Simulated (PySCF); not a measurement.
B(H)(Me)2(SH2) (C2H9BS), SMILES CBC.S (of its parts, which are bonded in the computed structure), neutral, multiplicity 1.

The structure is a stationary point at PBE-D3(BJ)/def2-SVP. The structure was generated by enumeration; whether it is a known compound was not checked.

Two levels are set side by side: PBE/def2-TZVP (PySCF) and HF/def2-TZVP (PySCF). Same geometry, gas phase. Differences are taken from unrounded values.

```json
[
 {"quantity": "orbital gap (eV)", "HF": "14.08"},
 {"quantity": "highest occupied level (eV)", "HF": "-11.21"},
 {"quantity": "lowest empty level (eV)", "HF": "2.87"},
 {"quantity": "dipole moment (D)", "HF": "3.22"},
 {"quantity": "mean polarisability (bohr³)", "HF": "60.8"}
]
```

What does PBE give, and how far is it from HF? (An estimate is asked for; the answer gives what the named calculation found.)


```csv
quantity,PBE,PBE minus HF
orbital gap (eV),5.22,-8.85
highest occupied level (eV),-6.59,4.62
lowest empty level (eV),-1.37,-4.24
dipole moment (D),3.03,-0.19
mean polarisability (bohr³),67.4,6.6
```

PBE's occupied levels lie high since its potential decays too fast outside the molecule; exact exchange lowers them and widens the gap. Loosely held outer electrons make PBE densities more polarisable. Differences between two approximate levels are no errors against the true value.

Rough cost on one machine, each run with all the roots and properties that it gave: HF against PBE about 1/4.
